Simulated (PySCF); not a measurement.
PySCF input for C₃H₈MgO, SMILES C[CH](C)[Mg][OH], PBE/def2-TZVP. Coordinates come from a r2SCAN-D4/def2-SVP optimisation. The values are those of a single conformer.

```python
import numpy as np
from pyscf import gto, scf, dft, lo
from pyscf.data import radii
from pyscf.prop.polarizability import rks as pol

mol = gto.M(
    atom='''
    Mg    1.07152190   -0.10560061    0.00000000
    C    -1.02985454   -0.38942166    0.00000000
    C    -1.70803103    0.16437631    1.26036011
    C    -1.70803102    0.16437631   -1.26036012
    H    -1.18229112   -1.48880475   -0.00000000
    H    -2.80045195   -0.03053495    1.25580457
    H    -1.59272420    1.26019236    1.34774450
    H    -1.31040161   -0.27640020    2.19091538
    H    -1.31040161   -0.27640019   -2.19091538
    H    -2.80045195   -0.03053495   -1.25580458
    H    -1.59272420    1.26019236   -1.34774449
    O     2.82934245    0.11908041   -0.00000000
    H     3.77194380    0.26086859   -0.00000000
    ''',
    basis='def2-TZVP',
    charge=0,
    spin=0,
    symmetry=True,
    max_memory=1600,
    verbose=4,
)
mf = dft.RKS(mol, xc='pbe').density_fit(auxbasis='def2-universal-jkfit')
mf.grids.level = 3
mf.conv_tol = 1e-10
mf.max_cycle = 100
mf.kernel()
mf.analyze()

# [left out here: the lines that compute and print the populations, bond orders and multipoles]
```

Log of the run:

```
[...]
MO #154 (A' #94), energy= 3.14790559165751 occ= 0
MO #155 (A' #95), energy= 3.20372029999736 occ= 0
MO #156 (A" #61), energy= 3.21152662587977 occ= 0
MO #157 (A" #62), energy= 3.25862652691674 occ= 0
MO #158 (A' #96), energy= 3.28875935222963 occ= 0
MO #159 (A' #97), energy= 3.33163145958459 occ= 0
MO #160 (A" #63), energy= 3.35409880016004 occ= 0
MO #161 (A" #64), energy= 3.4147143599485 occ= 0
MO #162 (A' #98), energy= 3.49482477815388 occ= 0
MO #163 (A" #65), energy= 3.50714673519348 occ= 0
MO #164 (A" #66), energy= 3.54239096684776 occ= 0
MO #165 (A' #99), energy= 3.5795828326696 occ= 0
MO #166 (A' #100), energy= 3.67584007576171 occ= 0
MO #167 (A' #101), energy= 3.75438645649182 occ= 0
MO #168 (A' #102), energy= 3.81058251111495 occ= 0
MO #169 (A' #103), energy= 3.87775693515164 occ= 0
MO #170 (A" #67), energy= 3.88303941073559 occ= 0
MO #171 (A' #104), energy= 3.91367132313915 occ= 0
MO #172 (A" #68), energy= 3.94805942802059 occ= 0
MO #173 (A" #69), energy= 3.99050501474078 occ= 0
MO #174 (A' #105), energy= 4.19105445580806 occ= 0
MO #175 (A" #70), energy= 4.22496842787433 occ= 0
MO #176 (A' #106), energy= 4.25324128032909 occ= 0
MO #177 (A' #107), energy= 4.26413822905493 occ= 0
MO #178 (A" #71), energy= 4.31975388850611 occ= 0
MO #179 (A' #108), energy= 4.47505093991837 occ= 0
MO #180 (A" #72), energy= 4.47982006889945 occ= 0
MO #181 (A' #109), energy= 4.69508784309073 occ= 0
MO #182 (A" #73), energy= 4.74590122915777 occ= 0
MO #183 (A' #110), energy= 4.98260319294929 occ= 0
MO #184 (A" #74), energy= 5.03139992915482 occ= 0
MO #185 (A' #111), energy= 5.03149892508808 occ= 0
MO #186 (A" #75), energy= 5.07595792729178 occ= 0
MO #187 (A' #112), energy= 5.07596449990596 occ= 0
MO #188 (A' #113), energy= 5.3632162748704 occ= 0
MO #189 (A" #76), energy= 5.36496617613497 occ= 0
MO #190 (A' #114), energy= 6.14039246788441 occ= 0
MO #191 (A" #77), energy= 6.14159807078487 occ= 0
MO #192 (A' #115), energy= 6.28325366470599 occ= 0
MO #193 (A" #78), energy= 6.29377608121981 occ= 0
MO #194 (A' #116), energy= 6.29884483995004 occ= 0
MO #195 (A" #79), energy= 6.32948994115513 occ= 0
MO #196 (A' #117), energy= 6.33088775772011 occ= 0
MO #197 (A' #118), energy= 6.47370437641987 occ= 0
MO #198 (A" #80), energy= 6.47981065419583 occ= 0
MO #199 (A' #119), energy= 6.7457773699096 occ= 0
MO #200 (A' #120), energy= 7.04255258404318 occ= 0
MO #201 (A' #121), energy= 21.9900043533351 occ= 0
MO #202 (A" #81), energy= 22.0300324298146 occ= 0
MO #203 (A' #122), energy= 22.0943650299327 occ= 0
MO #204 (A' #123), energy= 43.019619838625 occ= 0
 ** Mulliken pop on meta-lowdin orthogonal AOs  **
 ** Mulliken pop  **
pop of  0 Mg 1s           1.99998
pop of  0 Mg 2s           1.99958
pop of  0 Mg 3s           0.55694
pop of  0 Mg 4s           0.00596
pop of  0 Mg 5s           0.00023
pop of  0 Mg 2px          1.99982
pop of  0 Mg 2py          1.99966
pop of  0 Mg 2pz          1.99966
pop of  0 Mg 3px          0.01822
pop of  0 Mg 3py          0.03016
pop of  0 Mg 3pz          0.02818
pop of  0 Mg 4px          0.00606
pop of  0 Mg 4py          0.00070
pop of  0 Mg 4pz          0.00071
pop of  0 Mg 5px          0.00194
pop of  0 Mg 5py          0.00041
pop of  0 Mg 5pz          0.00042
pop of  0 Mg 3dxy         0.00057
pop of  0 Mg 3dyz         0.00001
pop of  0 Mg 3dz^2        0.00018
pop of  0 Mg 3dxz         0.00057
pop of  0 Mg 3dx2-y2      0.00050
pop of  0 Mg 4dxy         0.00940
pop of  0 Mg 4dyz         0.00015
pop of  0 Mg 4dz^2        0.00098
pop of  0 Mg 4dxz         0.01057
pop of  0 Mg 4dx2-y2      0.00309
pop of  0 Mg 5dxy         0.00047
pop of  0 Mg 5dyz         0.00001
pop of  0 Mg 5dz^2        0.00015
pop of  0 Mg 5dxz         0.00053
pop of  0 Mg 5dx2-y2      0.00036
pop of  1 C 1s            1.99986
pop of  1 C 2s            1.11101
pop of  1 C 3s            0.00517
pop of  1 C 4s            0.00075
pop of  1 C 5s            0.00018
pop of  1 C 2px           1.32208
pop of  1 C 2py           1.08335
pop of  1 C 2pz           0.97956
pop of  1 C 3px           0.01257
pop of  1 C 3py           0.00205
pop of  1 C 3pz           0.00183
pop of  1 C 4px           0.00021
pop of  1 C 4py           0.00084
pop of  1 C 4pz           0.00089
pop of  1 C 3dxy          0.00022
pop of  1 C 3dyz          0.00036
pop of  1 C 3dz^2         0.00100
pop of  1 C 3dxz          0.00054
pop of  1 C 3dx2-y2       0.00181
pop of  1 C 4dxy          0.00019
pop of  1 C 4dyz          0.00010
pop of  1 C 4dz^2         0.00037
pop of  1 C 4dxz          0.00026
pop of  1 C 4dx2-y2       0.00058
pop of  1 C 4f-3          0.00027
pop of  1 C 4f-2          0.00003
pop of  1 C 4f-1          0.00036
pop of  1 C 4f+0          0.00002
pop of  1 C 4f+1          0.00029
pop of  1 C 4f+2          0.00002
pop of  1 C 4f+3          0.00010
pop of  2 C 1s            1.99985
pop of  2 C 2s            1.04099
pop of  2 C 3s            0.00205
pop of  2 C 4s            0.00102
pop of  2 C 5s            0.00006
pop of  2 C 2px           1.11027
pop of  2 C 2py           1.10965
pop of  2 C 2pz           1.06658
pop of  2 C 3px           0.00134
pop of  2 C 3py           0.00157
pop of  2 C 3pz           0.00204
pop of  2 C 4px           0.00047
pop of  2 C 4py           0.00028
pop of  2 C 4pz           0.00051
pop of  2 C 3dxy          0.00028
pop of  2 C 3dyz          0.00053
pop of  2 C 3dz^2         0.00080
pop of  2 C 3dxz          0.00077
pop of  2 C 3dx2-y2       0.00119
pop of  2 C 4dxy          0.00004
pop of  2 C 4dyz          0.00012
pop of  2 C 4dz^2         0.00022
pop of  2 C 4dxz          0.00010
pop of  2 C 4dx2-y2       0.00025
pop of  2 C 4f-3          0.00041
pop of  2 C 4f-2          0.00003
pop of  2 C 4f-1          0.00053
pop of  2 C 4f+0          0.00002
pop of  2 C 4f+1          0.00061
pop of  2 C 4f+2          0.00003
pop of  2 C 4f+3          0.00030
pop of  3 C 1s            1.99985
pop of  3 C 2s            1.04099
pop of  3 C 3s            0.00205
pop of  3 C 4s            0.00102
pop of  3 C 5s            0.00006
pop of  3 C 2px           1.11027
pop of  3 C 2py           1.10965
pop of  3 C 2pz           1.06658
pop of  3 C 3px           0.00134
pop of  3 C 3py           0.00157
pop of  3 C 3pz           0.00204
pop of  3 C 4px           0.00047
pop of  3 C 4py           0.00028
pop of  3 C 4pz           0.00051
pop of  3 C 3dxy          0.00028
pop of  3 C 3dyz          0.00053
pop of  3 C 3dz^2         0.00080
pop of  3 C 3dxz          0.00077
pop of  3 C 3dx2-y2       0.00119
pop of  3 C 4dxy          0.00004
pop of  3 C 4dyz          0.00012
pop of  3 C 4dz^2         0.00022
pop of  3 C 4dxz          0.00010
pop of  3 C 4dx2-y2       0.00025
pop of  3 C 4f-3          0.00041
pop of  3 C 4f-2          0.00003
pop of  3 C 4f-1          0.00053
pop of  3 C 4f+0          0.00002
pop of  3 C 4f+1          0.00061
pop of  3 C 4f+2          0.00003
pop of  3 C 4f+3          0.00030
pop of  4 H 1s            0.90363
pop of  4 H 2s            0.00281
pop of  4 H 3s            0.00212
pop of  4 H 2px           0.00040
pop of  4 H 2py           0.00053
pop of  4 H 2pz           0.00013
pop of  5 H 1s            0.89581
pop of  5 H 2s            0.00380
pop of  5 H 3s            0.00246
pop of  5 H 2px           0.00053
pop of  5 H 2py           0.00011
pop of  5 H 2pz           0.00010
pop of  6 H 1s            0.89402
pop of  6 H 2s            0.00296
pop of  6 H 3s            0.00221
pop of  6 H 2px           0.00008
pop of  6 H 2py           0.00057
pop of  6 H 2pz           0.00009
pop of  7 H 1s            0.89093
pop of  7 H 2s            0.00307
pop of  7 H 3s            0.00215
pop of  7 H 2px           0.00011
pop of  7 H 2py           0.00017
pop of  7 H 2pz           0.00046
pop of  8 H 1s            0.89093
pop of  8 H 2s            0.00307
pop of  8 H 3s            0.00215
pop of  8 H 2px           0.00011
pop of  8 H 2py           0.00017
pop of  8 H 2pz           0.00046
pop of  9 H 1s            0.89581
pop of  9 H 2s            0.00380
pop of  9 H 3s            0.00246
pop of  9 H 2px           0.00053
pop of  9 H 2py           0.00011
pop of  9 H 2pz           0.00010
pop of  10 H 1s           0.89402
pop of  10 H 2s           0.00296
pop of  10 H 3s           0.00221
pop of  10 H 2px          0.00008
pop of  10 H 2py          0.00057
pop of  10 H 2pz          0.00009
pop of  11 O 1s           1.99993
pop of  11 O 2s           1.71377
pop of  11 O 3s           0.01102
pop of  11 O 4s           0.00098
pop of  11 O 5s           0.00007
pop of  11 O 2px          1.50806
pop of  11 O 2py          1.92730
pop of  11 O 2pz          1.93671
pop of  11 O 3px          0.00423
pop of  11 O 3py          0.01932
pop of  11 O 3pz          0.01955
pop of  11 O 4px          0.00067
pop of  11 O 4py          0.00005
pop of  11 O 4pz          0.00004
pop of  11 O 3dxy         0.00024
pop of  11 O 3dyz         0.00000
pop of  11 O 3dz^2        0.00083
pop of  11 O 3dxz         0.00002
pop of  11 O 3dx2-y2      0.00226
pop of  11 O 4dxy         0.00010
pop of  11 O 4dyz         0.00000
pop of  11 O 4dz^2        0.00005
pop of  11 O 4dxz         0.00010
pop of  11 O 4dx2-y2      0.00014
pop of  11 O 4f-3         0.00032
pop of  11 O 4f-2         0.00001
pop of  11 O 4f-1         0.00002
pop of  11 O 4f+0         0.00010
pop of  11 O 4f+1         0.00033
pop of  11 O 4f+2         0.00016
pop of  11 O 4f+3         0.00051
pop of  12 H 1s           0.63749
pop of  12 H 2s           0.00789
pop of  12 H 3s           0.00659
pop of  12 H 2px          0.00059
pop of  12 H 2py          0.00141
pop of  12 H 2pz          0.00143
 [note: PySCF takes these on meta-Lowdin orbitals]
 ** Mulliken atomic charges  **
charge of    0Mg =      1.32384
charge of    1C =     -0.52687
charge of    2C =     -0.34291
charge of    3C =     -0.34291
charge of    4H =      0.09038
charge of    5H =      0.09718
charge of    6H =      0.10007
charge of    7H =      0.10311
charge of    8H =      0.10311
charge of    9H =      0.09718
charge of   10H =      0.10007
charge of   11O =     -1.14688
charge of   12H =      0.34461
Dipole moment(X, Y, Z, Debye):  0.07544, -0.13648,  0.00000
Mulliken charges [ 0.6659 -0.3075 -0.3562 -0.3562  0.1164  0.1006  0.1132  0.1188  0.1188
  0.1006  0.1132 -0.7126  0.2848] spin [0. 0. 0. 0. 0. 0. 0. 0. 0. 0. 0. 0. 0.]
lowdin charges [ 0.5087 -0.4672 -0.3363 -0.3363  0.1496  0.1134  0.1234  0.125   0.125
  0.1134  0.1234 -0.3895  0.1474] spin [0. 0. 0. 0. 0. 0. 0. 0. 0. 0. 0. 0. 0.]
meta_lowdin charges [ 1.3238 -0.5269 -0.3429 -0.3429  0.0904  0.0972  0.1001  0.1031  0.1031
  0.0972  0.1001 -1.1469  0.3446] spin [0. 0. 0. 0. 0. 0. 0. 0. 0. 0. 0. 0. 0.]
IAO charges [ 1.468  -0.6143 -0.4242 -0.4242  0.1172  0.1227  0.1277  0.1312  0.1312
  0.1227  0.1277 -1.2484  0.3627] spin [0. 0. 0. 0. 0. 0. 0. 0. 0. 0. 0. 0. 0.]
bond order Mg1-C2: Mayer 0.891, Wiberg (Lowdin) 0.771
bond order Mg1-C3: Mayer 0.016, Wiberg (Lowdin) 0.148
bond order C2-C3: Mayer 0.984, Wiberg (Lowdin) 1.322
bond order Mg1-C4: Mayer 0.016, Wiberg (Lowdin) 0.148
bond order C2-C4: Mayer 0.984, Wiberg (Lowdin) 1.322
bond order C3-C4: Mayer -0.011, Wiberg (Lowdin) 0.163
bond order C2-H5: Mayer 0.913, Wiberg (Lowdin) 0.812
bond order C3-H6: Mayer 0.952, Wiberg (Lowdin) 0.897
bond order C3-H7: Mayer 0.966, Wiberg (Lowdin) 0.896
bond order C3-H8: Mayer 0.966, Wiberg (Lowdin) 0.895
bond order C4-H9: Mayer 0.966, Wiberg (Lowdin) 0.895
bond order C4-H10: Mayer 0.952, Wiberg (Lowdin) 0.897
bond order C4-H11: Mayer 0.966, Wiberg (Lowdin) 0.896
bond order Mg1-O12: Mayer 0.940, Wiberg (Lowdin) 1.374
bond order O12-H13: Mayer 0.897, Wiberg (Lowdin) 1.097
dipole / D [ 0.0754 -0.1365  0.    ] traceless quadrupole (Buckingham) / D A [[-4.4619  0.1575 -0.    ]
 [ 0.1575  2.9264 -0.    ]
 [-0.     -0.      1.5355]]
ESP charges [ 0.8524  0.0422 -0.3086 -0.3086 -0.0507  0.0811  0.0556  0.0454  0.0454
  0.0811  0.0556 -1.0626  0.4717]
Isotropic polarizability 71.5226831007
Polarizability anisotropy 24.6743396631
```

Self-consistency was reached.
